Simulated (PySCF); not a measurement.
A parent and its derivatives

Method: TDDFT PBE0/def2-SVPD, vertical, gas phase, core orbitals frozen in the response in PySCF. Geometries: GFN2-xTB; one conformer of each isolated species. Triplets are in the Tamm–Dancoff approximation. 'Strongest' means the level of largest summed f among the lowest 8 singlets; it needn't be the same kind of state in each.

Parent: `C#CCN[SiH2]C(F)(F)F`, with lowest singlet excitation energy 6.02 eV, oscillator strength of the strongest level 0.03, mean static polarisability 81.6 au, HOMO–LUMO gap 7.39 eV. Its spectrum: 206 nm (f 0.010); 190 nm (f 0.000); 185 nm (f 0.013); 181 nm (f 0.007); 177 nm (f 0.005).

**Question.** Order the derivatives by their lowest singlet excitation, lowest first, with the shift from the parent.
A. C replaced by Si: `C#C[SiH2]N[SiH2]C(F)(F)F`
B. terminal F group replaced by H: `C#CCN[SiH2]C(F)F`
C. C replaced by Si: `C#CCN[SiH2][Si](F)(F)F`

**Answer.** C (shift -0.87 eV), A (shift -0.14 eV), B (shift +0.04 eV).

| change | SMILES | Δ S1 (eV) | Δ f (strongest) | Δ α (au) | Δ gap (eV) |
| --- | --- | --- | --- | --- | --- |
| C replaced by Si | C#CCN[SiH2][Si](F)(F)F | -0.87 | +0.01 | +8.6 | -0.92 |
| C replaced by Si | C#C[SiH2]N[SiH2]C(F)(F)F | -0.14 | +0.02 | +12.4 | -0.19 |
| terminal F group replaced by H | C#CCN[SiH2]C(F)F | +0.04 | -0.01 | -0.5 | +0.03 |

S1 falls most with C replaced by Si (-0.87 eV), and it rises most with terminal F group replaced by H (+0.04 eV). S1 is simply the lowest singlet of each species and needn't be the same kind of state throughout.

Lowest levels of each derivative:
- `C#CCN[SiH2][Si](F)(F)F`: 5.16 eV (f 0.005); 5.93 eV (f 0.025); 6.13 eV (f 0.005)
- `C#C[SiH2]N[SiH2]C(F)(F)F`: 5.88 eV (f 0.016); 6.00 eV (f 0.004); 6.27 eV (f 0.002)
- `C#CCN[SiH2]C(F)F`: 6.06 eV (f 0.011); 6.56 eV (f 0.000); 6.74 eV (f 0.006)

Timing: 4 timed runs behind this (TDDFT PBE0/def2-SVPD; inputs of 15 atoms) took 83 s to 1.7 min of wall time each, on one thread of Arm Neoverse N1. The hosts were shared, so the times are rough.
